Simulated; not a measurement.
Results of a calculation; reference values are marked as such.
Question: These are the eigenvalues of the occupied orbitals of an atom or ion with whole-number occupations (eV). Code: a radial shooting solver on a logarithmic mesh with Libxc functionals. Model: Dirac Kohn-Sham, PW91, spin-unpolarised, spherical densities, point nucleus.

| orbital | eigenvalue |
|---|---|
| 1s1/2 | -213595.6 |
| 2s1/2 | -44244.20 |
| 2p1/2 | -42841.89 |
| 2p3/2 | -29388.68 |
| 3s1/2 | -11946.19 |
| 3p1/2 | -11339.97 |
| 3p3/2 | -8061.257 |
| 3d3/2 | -7252.117 |
| 3d5/2 | -6726.137 |
| 4s1/2 | -3479.495 |
| 4p1/2 | -3195.673 |
| 4p3/2 | -2250.006 |
| 4d3/2 | -1853.127 |
| 4d5/2 | -1708.797 |
| 4f5/2 | -1189.470 |
| 4f7/2 | -1146.511 |
| 5s1/2 | -941.1780 |
| 5p1/2 | -815.3623 |
| 5p3/2 | -537.4287 |
| 5d3/2 | -367.3761 |
| 5d5/2 | -329.6302 |
| 6s1/2 | -190.4699 |
| 6p1/2 | -143.5651 |
| 5f5/2 | -126.6358 |
| 5f7/2 | -118.1222 |
| 6p3/2 | -80.0882 |
| 6d3/2 | -27.8359 |
| 6d5/2 | -22.3118 |
| 7s1/2 | -20.6289 |
| 7p1/2 | -9.8191 |
| 7p3/2 | -3.6018 |

Which element is it, and in what charge state? The configuration may be excited. Open shells, if any, fill j = l - 1/2 first.

Answer: Z = 116, livermorium, charge 0: Lv in [Rn] 5f14 6d10 7s2 7p4. The list shows which subshells hold electrons but not how many an open one holds; the 1s level, -7849.5 hartree, gives Z - s = 125.3 by -(Z - s)^2/2, which with screening and relativity narrows Z to a few neighbours, and the depths of the outer levels then fix element, charge and occupations together.

Time and hardware: the run behind this needed 0.36 s of wall time on one thread (processor not recorded).
